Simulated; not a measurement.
Dispersion coefficients C6 (hartree bohr^6) between ground-configuration atoms and ions, from the Casimir-Polder integral (3/pi) of alpha_A(iw) alpha_B(iw). All-electron calculation, scalar-relativistic Kohn-Sham, LB94 model potential, spin-polarised, spherical densities, finite nucleus; open shells are filled with parallel spins first (spin-orbit coupling, left out, can overturn this in heavy ions); Fermi nuclear charge, rms radius of each element as measured or else 0.836 A^(1/3) + 0.57 fm. Program: a radial shooting solver on a logarithmic mesh with Libxc functionals. Response by self-consistent Sternheimer equations with the Hartree and adiabatic LDA kernel, the relativistic mass of each level held fixed and spin-orbit coupling left out. For heavy and open-shell atoms this level of theory can miss by tens of per cent.

C6,Kr+,Eu+,Bh3+,Sb3+,Li+,Rf,La+,Ir,Cd2+
Kr+,65.19,,,,,,,,
Eu+,152.5,470.5,,,,,,,
Bh3+,67.10,152.1,71.48,,,,,,
Sb3+,52.63,125.8,54.92,42.96,,,,,
Li+,1.956,3.910,2.246,1.642,0.08162,,,,
Rf,211.6,622.2,211.0,173.7,5.466,832.4,,,
La+,134.8,370.7,135.9,110.0,3.674,500.2,305.9,,
Ir,152.6,411.9,153.5,124.4,4.139,559.5,342.8,386.2,
Cd2+,40.78,88.19,44.03,33.39,1.430,122.9,80.40,90.78,27.42

Static polarisabilities (bohr^3): Kr+ ([Ar] 3d10 4s2 4p5) 10.65, Eu+ ([Xe] 4f7 6s1) 58.19, Bh3+ ([Rn] 5f14 6d4) 10.16, Sb3+ ([Kr] 4d10 5s2) 9.200, Li+ ([He]) 0.1984, Rf ([Rn] 5f14 6d2 7s2) 70.01, La+ ([Xe] 5d2) 38.00, Ir ([Xe] 4f14 5d7 6s2) 37.62, Cd2+ ([Kr] 4d10) 5.358. The combination rule 2 Ca Cb / ((alpha_b/alpha_a) Ca + (alpha_a/alpha_b) Cb) gives 371.1 for Eu+-La+, against 370.7 from the integral.

Cost: 9 timed runs behind this needed 0.07 to 2 s of wall time each (median 1.1 s), on one thread (processor not recorded).
